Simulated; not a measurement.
All-electron atom: Np XLIII in [Kr] 4d10 4f5. All-electron calculation, Dirac Kohn-Sham, BLYP, spin-unpolarised, spherical densities, finite nucleus; open shells fill j = l - 1/2 first; Fermi nuclear charge, rms radius 5.7436 fm. Program: a radial shooting solver on a logarithmic mesh with Libxc functionals.

Spin-orbit splittings of the eigenvalues, e(l+1/2) - e(l-1/2), with zeta = 2 splitting/(2l+1) and mean radii in bohr:

| shell | occ. | splitting (eV) | zeta (eV) | <r> j=l-1/2 | <r> j=l+1/2 |
|---|---|---|---|---|---|
| 2p | 6 | 4041 | 2694 | 0.04493 | 0.05529 |
| 3p | 6 | 943.1 | 628.7 | 0.1353 | 0.1536 |
| 3d | 10 | 190.6 | 76.26 | 0.1323 | 0.1377 |
| 4p | 6 | 278.3 | 185.6 | 0.2982 | 0.3286 |
| 4d | 10 | 54.39 | 21.75 | 0.3187 | 0.3272 |
| 4f | 5 | 16.00 | 4.573 | 0.3010 | 0.3048 |

Time and hardware: the run behind this took 0.12 s (wall time) on one thread (processor not recorded).
